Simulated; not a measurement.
Here is a job for the program.
Input:
```yaml
crystal:
  periodic: [false, false, false]
  atoms:
    - {symbol: O, position_ang: [-0.69438500, -1.24941139, -0.21223180]}
    - {symbol: S, position_ang: [-0.00917055, -0.00457520, 0.24346489]}
    - {symbol: O, position_ang: [-0.72815248, 1.23702084, -0.16677856]}
    - {symbol: O, position_ang: [1.44087858, 0.02154096, -0.10791941]}
basis:
  gaussian:
    orbitals: def2-SVP
total_charge: -1
magnetization: {spin_polarized: true, initial_magnetization: 1}
correlation: {method: ccsd_t}
```

Q: What does this run give for the MP2 correlation energy, number of basis functions, coupled-cluster correlation energy (without the perturbative part)?

A: 
```json
{
  "MP2 correlation energy": "-0.6809 Eh",
  "number_of_basis_functions": "60",
  "coupled-cluster correlation energy (without the perturbative part)": "-0.6846 Eh"
}
```

def2-SVP is a small basis without diffuse functions, which anions usually need, so these correlation energies are far from the basis-set limit.
